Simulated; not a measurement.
Consider the redistribution: `CCSP` + `C#C[SiH2]S[SiH3]` → `C#C[SiH2]P` + `CCSS[SiH3]`.

Program: an electronic-structure code. Geometries: PBE0-D4/def2-TZVP. ΔE: electronic, gas phase. CCSD(T)/CBS adds triple-zeta CCSD(T) − MP2 to the extrapolated MP2 energy (def2 sets, frozen cores). Each species was taken in one conformer, which may not be the lowest.

`CCSP`:

Cartesian coordinates in Å:
```
C -1.789 -0.557 -0.084
C -0.331 -0.473 0.320
S 0.462 0.872 -0.619
P 2.422 0.715 0.131
H -2.312 0.377 0.129
H -2.284 -1.358 0.469
H -1.892 -0.767 -1.151
H 0.190 -1.407 0.103
H -0.232 -0.264 1.386
H 2.646 2.087 0.421
H 3.120 0.776 -1.103
```

`C#C[SiH2]S[SiH3]`:

```xyz
11

C    -0.109    2.407    0.722
C    -0.314    1.250    0.997
Si   -0.599   -0.512    1.359
S    -1.118   -1.574   -0.414
Si    0.515   -0.916   -1.634
H     0.069    3.430    0.482
H     0.638   -1.062    1.962
H    -1.742   -0.660    2.289
H     0.235    0.405   -2.245
H     0.672   -1.936   -2.699
H     1.754   -0.832   -0.819
```

`C#C[SiH2]P`:

Cartesian coordinates in Å:
```
C 1.065 0.834 2.152
C 0.332 0.598 1.224
Si -0.738 0.212 -0.201
P 0.577 -0.561 -1.860
H 1.710 1.046 2.974
H -1.396 1.458 -0.669
H -1.778 -0.754 0.236
H 0.762 -1.822 -1.232
H -0.535 -1.012 -2.624
```

`CCSS[SiH3]`:

Z-matrix (Å, degrees):
```
C
C 1 1.512
H 1 1.092 2 110.7
H 1 1.093 2 110.3 3 -119.4
H 1 1.091 2 111.1 3 120.3
S 2 1.811 1 114.3 3 -61.6
H 2 1.095 1 111.4 3 -177.8
H 2 1.092 1 111.9 3 62.0
S 6 2.061 2 102.5 1 65.7
Si 9 2.140 6 95.8 2 91.1
H 10 1.483 9 110.4 6 62.6
H 10 1.487 9 106.9 6 -177.5
H 10 1.485 9 110.0 6 -58.5
```

```tsv
level	ΔE (kJ/mol)
CCSD/def2-TZVPP	76.8
HF/CBS(def2)	86.9
```

What does CCSD(T)/CBS give? (Best estimate.)

The program gave: +74.8 kJ/mol. The listed levels differ from it by 2.0, 12.1 kJ/mol.

Largest T1 diagnostic among the species: 0.014.

From PBE to PBE0 (25 % exact exchange), in def2-TZVPP and without D4, ΔE moves by +7.1 kJ/mol. In def2-TZVPP, CCSD(T) changes the Hartree–Fock value by −11.7 kJ/mol (the triples alone add −2.1 kJ/mol) and MP2 changes it by −5.6 kJ/mol.

CCSD(T)/CBS has its own doubt, a few kJ/mol and more with outer-core shells, so smaller differences from it don't rank the levels.

Wall times of runs on species here (9 to 13 atoms): PBE0-D4/def2-TZVPP single point (4 runs), 2.8 to 12 s each; PBE0-D4/def2-TZVP relaxation (4 runs), 22 to 96 s each; CCSD(T)/def2-TZVPP single point (4 runs), 85 s to 7 min each; PBE0-D4/def2-TZVP vibrational analysis (3 runs), 2.2 to 9.5 min each. They ran on 2 to 4 threads of various Arm Neoverse and Intel Xeon processors. The hosts were shared, and the program was a development build.
